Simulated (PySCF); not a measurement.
Compound: C₆H₃Cl.
Bonds: C1–C2 (triple), C2–C3, C3–C4 (double), C4–C5 (double), C5–C6 (double), C6–Cl7. Hydrogens: H8 on C1; H9 on C3; H10 on C6.

Method: PBE0-D3(BJ)/def2-SVP geometry optimisation, gas phase in PySCF; density fitting, grid level 2; the optimiser is geomeTRIC in internal coordinates, started from a GFN2-xTB structure.

Step 0: E = -18768.5227 eV
```
atom  x, y, z in Å  |  force x, y, z in eV/Å
C1      2.6037    1.7075   -0.0698    0.149   0.178  -0.024
C2      1.9194    0.7284    0.0699   -0.368  -0.521   0.078
C3      1.1428   -0.4274    0.2411    0.146   0.023   0.014
C4     -0.1655   -0.4498    0.0565    0.435   0.039   0.053
C5     -1.4043   -0.4107   -0.1335   -0.483  -0.147  -0.035
C6     -2.7028   -0.4461   -0.3141   -0.348  -0.523   0.081
Cl7    -3.6301   -1.8891   -0.0933    0.018   0.109  -0.025
H8      3.1977    2.5631   -0.1933    0.619   0.897  -0.129
H9      1.6648   -1.3291    0.5386    0.161  -0.500   0.147
H10    -3.2855    0.4112   -0.6096   -0.329   0.444  -0.158
```

Step 1: E = -18768.5803 eV
```
atom  x, y, z in Å  |  force x, y, z in eV/Å
C1      2.6459    1.7290   -0.0695    0.110   0.147  -0.019
C2      1.9463    0.7466    0.0702   -0.018  -0.031   0.004
C3      1.1498   -0.4113    0.2384    0.035  -0.030   0.013
C4     -0.1683   -0.4331    0.0520    0.013  -0.062   0.017
C5     -1.4217   -0.4758   -0.1199   -0.034   0.022  -0.010
C6     -2.7291   -0.4846   -0.3080   -0.059   0.118  -0.039
Cl7    -3.7061   -1.8851   -0.1067   -0.027  -0.064   0.012
H8      3.2589    2.6053   -0.1954   -0.051  -0.084   0.013
H9      1.6563   -1.3401    0.5402   -0.040   0.047  -0.018
H10    -3.2917    0.4070   -0.6088    0.071  -0.062   0.026
```

Problem. Estimate the geometry and energy of step 2. (The exact step hangs on the optimiser's Hessian estimate; all steps are aligned on step 1, rigid shifts and turns removed.)

Solution. E = -18768.5807 eV, largest force 0.085 eV/Å
```
atom  x, y, z in Å  |  force x, y, z in eV/Å
C1      2.6712    1.7280   -0.0656   -0.002  -0.019   0.005
C2      1.9537    0.7570    0.0687   -0.078   0.027  -0.019
C3      1.1394   -0.3907    0.2320    0.037  -0.047   0.017
C4     -0.1794   -0.4232    0.0480    0.028   0.049  -0.008
C5     -1.4334   -0.4744   -0.1220    0.005   0.030  -0.007
C6     -2.7412   -0.4935   -0.3077    0.012  -0.014   0.005
Cl7    -3.7010   -1.9076   -0.1006   -0.018  -0.008  -0.001
H8      3.2997    2.5909   -0.1861    0.007   0.001   0.001
H9      1.6404   -1.3205    0.5330    0.006  -0.016   0.005
H10    -3.3091    0.3918   -0.6075    0.003  -0.002   0.001
```

The energy changes by -0.0003 eV. The first-order estimate −F·Δx gives -0.0024 eV and the mean of the old and new forces, exact on a quadratic surface, -0.0004 eV. The step makes an angle of 84° with the force vector and moves no atom by more than 0.044 Å.

What follows is the cost of the whole optimisation. The run took 20 s wall on an Arm Neoverse V2 with one thread, no GPU (shared host), and the process peaked at 0.58 GiB of memory.
